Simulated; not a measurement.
Results of a calculation; reference values are marked as such.
Species: No0.25+. Configuration: [He] 2s(up 1, down 0.75) 2p6 3s2 3p6 3d10 4s2 4p6 4d10 4f14 5s2 5p6 5d10 5f14 6s2 6p6 7s2 (fractional occupations, a model configuration).

Code: a radial shooting solver on a logarithmic mesh with Libxc functionals. Model: scalar-relativistic Kohn-Sham, r2SCAN, spin-polarised, spherical densities, finite nucleus; meta-GGA in the generalised Kohn-Sham scheme; Fermi nuclear charge, rms radius 5.9 fm (estimated from 0.836 A^(1/3) + 0.57 fm).

Energy parts (eV):
part                       energy
total                  -987156.50
kinetic                1218545.84
electron-nucleus      -2553048.26
Hartree                 362777.36
exchange-correlation    -15431.44

Orbitals (lengths in bohr, moments of r in powers of bohr; r(90%) holds 90 % of the orbital's charge):
| orbital | occ. | eigenvalue (eV) | <r> | r(90%) |
|---|---|---|---|---|
| 1s up | 1 | -150235.9 | 0.01161 | 0.0218 |
| 1s down | 1 | -150228.7 | 0.01161 | 0.0218 |
| 2s up | 1 | -29374.63 | 0.04865 | 0.0765 |
| 2s down | 0.75 | -29361.58 | 0.04865 | 0.0765 |
| 2p up | 3 | -23398.85 | 0.04686 | 0.0769 |
| 2p down | 3 | -23388.76 | 0.04687 | 0.0769 |
| 3s up | 1 | -7679.541 | 0.1258 | 0.185 |
| 3s down | 1 | -7678.461 | 0.1258 | 0.185 |
| 3p up | 3 | -6052.218 | 0.1325 | 0.199 |
| 3p down | 3 | -6051.688 | 0.1325 | 0.199 |
| 3d up | 5 | -4861.846 | 0.1213 | 0.187 |
| 3d down | 5 | -4860.108 | 0.1213 | 0.188 |
| 4s up | 1 | -2079.613 | 0.2695 | 0.385 |
| 4s down | 1 | -2079.311 | 0.2696 | 0.385 |
| 4p up | 3 | -1548.530 | 0.2948 | 0.425 |
| 4p down | 3 | -1548.391 | 0.2948 | 0.425 |
| 4d up | 5 | -1091.162 | 0.3043 | 0.448 |
| 4d down | 5 | -1090.673 | 0.3044 | 0.448 |
| 4f up | 7 | -633.6977 | 0.2933 | 0.449 |
| 4f down | 7 | -633.6884 | 0.2933 | 0.449 |
| 5s up | 1 | -483.5109 | 0.5460 | 0.768 |
| 5s down | 1 | -483.4220 | 0.5460 | 0.768 |
| 5p up | 3 | -313.0994 | 0.6202 | 0.880 |
| 5p down | 3 | -313.0594 | 0.6202 | 0.880 |
| 5d up | 5 | -154.3107 | 0.7131 | 1.03 |
| 5d down | 5 | -154.2008 | 0.7133 | 1.03 |
| 6s up | 1 | -68.3034 | 1.205 | 1.72 |
| 6s down | 1 | -68.2881 | 1.205 | 1.72 |
| 6p up | 3 | -29.3455 | 1.548 | 2.26 |
| 6p down | 3 | -29.3407 | 1.548 | 2.26 |
| 5f up | 7 | -9.4062 | 1.034 | 1.66 |
| 5f down | 7 | -9.4058 | 1.034 | 1.66 |
| 7s up | 1 | -5.8553 | 3.633 | 5.36 |
| 7s down | 1 | -5.8541 | 3.634 | 5.36 |

The highest occupied level is 7s down at -5.854 eV. The spin density at the nucleus is 281308 e/bohr^3 (1s 1273, 2s 280010, 3s 5, 4s 14, 5s 5, 6s 1, 7s 0). The electron density at the nucleus is 1.609e+07 e/bohr^3 (large components only). Summed over all electrons, <r^2> = 80.60 bohr^2, which gives a Langevin (diamagnetic) susceptibility term of -63.8 x 10^-6 cm^3/mol. The density falls to 0.001 e/bohr^3 at r = 4.89 bohr. Spin moment in Bohr magnetons: 0.25.

Time and hardware: the calculation behind this took 0.36 s (wall time) on one thread (processor not recorded).
